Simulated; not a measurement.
Relaxation of C2H10OSi2 (intended: SMILES OC[SiH2]C[SiH3]; every atom displaced at random, sigma 0.10 A). Method: PBE0/def2-TZVP, restricted as run.

Input:
```yaml
crystal:
  periodic: [false, false, false]
  atoms:
    - { symbol: O, position_ang: [-3.0179, -0.3873, -0.0182] }
    - { symbol: C, position_ang: [-1.7086, 0.1885, -0.2546] }
    - { symbol: Si, position_ang: [-0.5633, -0.4639, 1.0945] }
    - { symbol: C, position_ang: [1.154, 0.6746, 0.542] }
    - { symbol: Si, position_ang: [2.1046, -0.1802, -1.0291] }
    - { symbol: H, position_ang: [-3.3099, 0.3148, 0.8285] }
    - { symbol: H, position_ang: [-1.4029, -0.2186, -1.295] }
    - { symbol: H, position_ang: [-1.9129, 1.1421, -0.4854] }
    - { symbol: H, position_ang: [-0.5942, 0.1893, 2.2064] }
    - { symbol: H, position_ang: [-0.2338, -1.809, 0.9917] }
    - { symbol: H, position_ang: [1.1994, 1.4912, 0.5733] }
    - { symbol: H, position_ang: [1.8942, 0.3212, 1.3748] }
    - { symbol: H, position_ang: [2.0737, -1.6905, -0.9686] }
    - { symbol: H, position_ang: [1.0976, 0.1271, -2.1752] }
    - { symbol: H, position_ang: [3.22, 0.3007, -1.385] }
basis:
  gaussian: { orbitals: def2-TZVP }
hamiltonian:
  xc: pbe0
magnetization:
  spin_polarized: false
relax:
  f_tol: 0.004
  max_steps: 150
  escape_saddle: false
```

Output:

```
[...]
these checks for a lower state are left out or cut short: starts, cluster_reference, orbital_swaps, neighbouring_geometries, increment
integrals: 0.17 GiB planned
1487 factors; their error is unknown
mean field: 1.45 GiB planned
mean field -20029.77678486 eV, -736.0807201733 hartree, gradient 1.5e-5 eV, S^2 0.000000; 0 other end points of the search recorded, 0 dependent functions left out
the calculation of the forces begins
reference -20029.77682425 eV, -736.0807216207 hartree; 29, 29 occupied and 198, 198 virtual orbitals, 1487 factors
relax step   6: F+E_penalty+E_count = -20029.77678486 eV  Δ(F+E_penalty+E_count) = -1.353e-2 eV  max|allowed force component| = 2.126e-1 eV/Å  Δτ_max = 0.0978 Å  (30 SCF iters, accepted)
these checks for a lower state are left out or cut short: starts, cluster_reference, orbital_swaps, neighbouring_geometries, increment
integrals: 0.17 GiB planned
1487 factors; their error is unknown
mean field: 1.45 GiB planned
mean field -20029.77966674 eV, -736.0808260802 hartree, gradient 1.5e-5 eV, S^2 0.000000; 0 other end points of the search recorded, 0 dependent functions left out
the calculation of the forces begins
reference -20029.77970610 eV, -736.0808275269 hartree; 29, 29 occupied and 198, 198 virtual orbitals, 1487 factors
relax step   7: F+E_penalty+E_count = -20029.77966674 eV  Δ(F+E_penalty+E_count) = -2.882e-3 eV  max|allowed force component| = 8.963e-2 eV/Å  Δτ_max = 0.0594 Å  (30 SCF iters, accepted)
these checks for a lower state are left out or cut short: starts, cluster_reference, orbital_swaps, neighbouring_geometries, increment
integrals: 0.17 GiB planned
1487 factors; their error is unknown
mean field: 1.45 GiB planned
mean field evaluation 64: about -20029.7800 eV, gradient 3.8e-1 eV
mean field -20029.78012547 eV, -736.0808429386 hartree, gradient 1.4e-5 eV, S^2 0.000000; 0 other end points of the search recorded, 0 dependent functions left out
the calculation of the forces begins
reference -20029.78016483 eV, -736.0808443848 hartree; 29, 29 occupied and 198, 198 virtual orbitals, 1487 factors
relax step   8: F+E_penalty+E_count = -20029.78012547 eV  Δ(F+E_penalty+E_count) = -4.587e-4 eV  max|allowed force component| = 1.819e-2 eV/Å  Δτ_max = 0.0099 Å  (31 SCF iters, accepted)
these checks for a lower state are left out or cut short: starts, cluster_reference, orbital_swaps, neighbouring_geometries, increment
integrals: 0.17 GiB planned
1487 factors; their error is unknown
mean field: 1.45 GiB planned
mean field -20029.78016413 eV, -736.0808443593 hartree, gradient 1.4e-5 eV, S^2 0.000000; 0 other end points of the search recorded, 0 dependent functions left out
the calculation of the forces begins
reference -20029.78020351 eV, -736.0808458062 hartree; 29, 29 occupied and 198, 198 virtual orbitals, 1487 factors
relax step   9: F+E_penalty+E_count = -20029.78016413 eV  Δ(F+E_penalty+E_count) = -3.866e-5 eV  max|allowed force component| = 1.367e-2 eV/Å  Δτ_max = 0.0069 Å  (30 SCF iters, accepted)
these checks for a lower state are left out or cut short: starts, cluster_reference, orbital_swaps, neighbouring_geometries, increment
integrals: 0.17 GiB planned
1487 factors; their error is unknown
mean field: 1.45 GiB planned
mean field -20029.77773223 eV, -736.0807549886 hartree, gradient 1.4e-5 eV, S^2 0.000000; 0 other end points of the search recorded, 0 dependent functions left out
the calculation of the forces begins
reference -20029.77777159 eV, -736.0807564349 hartree; 29, 29 occupied and 198, 198 virtual orbitals, 1487 factors
relax step  10: F+E_penalty+E_count = -20029.77773223 eV  Δ(F+E_penalty+E_count) = +2.432e-3 eV  max|allowed force component| = 1.212e-1 eV/Å  Δτ_max = 0.0126 Å  (31 SCF iters, rejected (line search))
these checks for a lower state are left out or cut short: starts, cluster_reference, orbital_swaps, neighbouring_geometries, increment
integrals: 0.17 GiB planned
1487 factors; their error is unknown
mean field: 1.45 GiB planned
mean field -20029.78023898 eV, -736.0808471097 hartree, gradient 1.4e-5 eV, S^2 0.000000; 0 other end points of the search recorded, 0 dependent functions left out
the calculation of the forces begins
reference -20029.78027833 eV, -736.0808485560 hartree; 29, 29 occupied and 198, 198 virtual orbitals, 1487 factors
relax step  11: F+E_penalty+E_count = -20029.78023898 eV  Δ(F+E_penalty+E_count) = -7.484e-5 eV  max|allowed force component| = 6.521e-3 eV/Å  Δτ_max = 0.0061 Å  (31 SCF iters, accepted)
these checks for a lower state are left out or cut short: starts, cluster_reference, orbital_swaps, neighbouring_geometries, increment
integrals: 0.17 GiB planned
1487 factors; their error is unknown
mean field: 1.45 GiB planned
mean field evaluation 96: about -20029.7803 eV, gradient 1.4e-5 eV
mean field -20029.78027575 eV, -736.0808484611 hartree, gradient 1.4e-5 eV, S^2 0.000000; 0 other end points of the search recorded, 0 dependent functions left out
the calculation of the forces begins
reference -20029.78031509 eV, -736.0808499068 hartree; 29, 29 occupied and 198, 198 virtual orbitals, 1487 factors
relax step  12: F+E_penalty+E_count = -20029.78027575 eV  Δ(F+E_penalty+E_count) = -3.677e-5 eV  max|allowed force component| = 7.996e-3 eV/Å  Δτ_max = 0.0084 Å  (31 SCF iters, accepted)
these checks for a lower state are left out or cut short: starts, cluster_reference, orbital_swaps, neighbouring_geometries, increment
integrals: 0.17 GiB planned
1487 factors; their error is unknown
mean field: 1.45 GiB planned
mean field -20029.78030104 eV, -736.0808493905 hartree, gradient 1.4e-5 eV, S^2 0.000000; 0 other end points of the search recorded, 0 dependent functions left out
the calculation of the forces begins
reference -20029.78034037 eV, -736.0808508358 hartree; 29, 29 occupied and 198, 198 virtual orbitals, 1487 factors
relax step  13: F+E_penalty+E_count = -20029.78030104 eV  Δ(F+E_penalty+E_count) = -2.529e-5 eV  max|allowed force component| = 3.363e-3 eV/Å  Δτ_max = 0.0067 Å  (31 SCF iters, accepted)
these checks for a lower state are left out or cut short: starts, cluster_reference, orbital_swaps, neighbouring_geometries, increment
integrals: 0.17 GiB planned
1487 factors; their error is unknown
mean field: 1.45 GiB planned
mean field -20029.78031694 eV, -736.0808499748 hartree, gradient 1.4e-5 eV, S^2 0.000000; 0 other end points of the search recorded, 0 dependent functions left out
the calculation of the forces begins
reference -20029.78035625 eV, -736.0808514195 hartree; 29, 29 occupied and 198, 198 virtual orbitals, 1487 factors
relax step  14: F+E_penalty+E_count = -20029.78031694 eV  Δ(F+E_penalty+E_count) = -1.590e-5 eV  max|allowed force component| = 2.696e-3 eV/Å  Δτ_max = 0.0079 Å  (31 SCF iters, accepted)
integrals: 0.17 GiB planned
1487 factors; their error is unknown
mean field: 1.45 GiB planned
mean field evaluation 128: about -20029.7803 eV, gradient 2.3e-5 eV
mean field -20029.78031694 eV, -736.0808499748 hartree, gradient 8.6e-5 eV, S^2 0.000000; 1 other end points of the search recorded, 0 dependent functions left out
the calculation of the forces begins
reference -20029.78035625 eV, -736.0808514195 hartree; 29, 29 occupied and 198, 198 virtual orbitals, 1487 factors
Total energy: -20029.78035625 eV, -736.0808514195 hartree
Atom 0 at    -3.055438    -0.244026     0.094657 Å, force     0.002696     0.001574    -0.000603 eV/Å
Atom 1 at    -1.754207     0.151162    -0.322424 Å, force    -0.002178     0.001254     0.000958 eV/Å
Atom 2 at    -0.431651    -0.294990     0.956626 Å, force    -0.000303    -0.000571     0.002123 eV/Å
Atom 3 at     1.245230     0.430730     0.536211 Å, force     0.001241     0.000190    -0.001979 eV/Å
Atom 4 at     2.006848    -0.177193    -1.063481 Å, force    -0.000996     0.001216     0.000211 eV/Å
Atom 5 at    -3.228740     0.142642     0.956839 Å, force     0.000018    -0.000260    -0.001385 eV/Å
Atom 6 at    -1.561948    -0.374081    -1.261907 Å, force    -0.000356    -0.001175     0.000588 eV/Å
Atom 7 at    -1.716988     1.224968    -0.560942 Å, force    -0.000715    -0.001467     0.000968 eV/Å
Atom 8 at    -0.913264     0.240880     2.266664 Å, force    -0.000286    -0.000899    -0.001152 eV/Å
Atom 9 at    -0.331013    -1.774041     1.084252 Å, force    -0.000176     0.000809     0.000571 eV/Å
Atom 10 at     1.161596     1.522313     0.495613 Å, force     0.000195    -0.000307    -0.000660 eV/Å
Atom 11 at     1.935259     0.197314     1.354711 Å, force    -0.000185    -0.000736     0.000618 eV/Å
Atom 12 at     2.168885    -1.655259    -1.029494 Å, force    -0.000375     0.000582    -0.000087 eV/Å
Atom 13 at     1.133693     0.169870    -2.217843 Å, force     0.001153    -0.000033    -0.000053 eV/Å
Atom 14 at     3.341739     0.439710    -1.289382 Å, force     0.000268    -0.000177    -0.000116 eV/Å
Dipole moment:     0.220143     0.313519     0.206546 e Å
```

Vibrations at the relaxed geometry, end of the output:

```
Atom 8 at    -0.913264     0.240880     2.266664 Å, force    -0.000305    -0.000890    -0.001159 eV/Å
Atom 9 at    -0.331013    -1.774041     1.084252 Å, force    -0.000173     0.000806     0.000584 eV/Å
Atom 10 at     1.161596     1.522313     0.495613 Å, force     0.000173    -0.000309    -0.000660 eV/Å
Atom 11 at     1.935259     0.197314     1.354711 Å, force    -0.000186    -0.000750     0.000621 eV/Å
Atom 12 at     2.168885    -1.655259    -1.029494 Å, force    -0.000377     0.000586    -0.000076 eV/Å
Atom 13 at     1.133693     0.169870    -2.217843 Å, force     0.001127    -0.000047    -0.000008 eV/Å
Atom 14 at     3.341739     0.439710    -1.289382 Å, force     0.000272    -0.000177    -0.000115 eV/Å
Dipole moment:     0.220140     0.313520     0.206546 e Å
Vibrations: 42.92 75.61 97.33 145.86 170.18 288.69 305.05 459.63 491.82 555.96 596.76 652.98 740.92 774.81 793.27 851.11 859.83 934.22 947.15 953.27 955.60 1024.04 1067.38 1071.03 1159.87 1289.01 1381.61 1389.83 1463.40 2177.35 2216.91 2218.68 2219.76 2226.66 2991.21 3052.03 3093.44 3106.58 3856.01 cm⁻¹, zero-point energy 3.018879 eV
```

Outcome: the intended bonds are there; minimum. Bonds are judged by distance (1.2 times the sum of covalent radii, 1.32 for bridging hydrogen, 1.5 where pieces are held stiffly; atoms across a flat four-ring of two O, N, S or halogen bridges, and doubly bridged s-block atoms, are not joined).
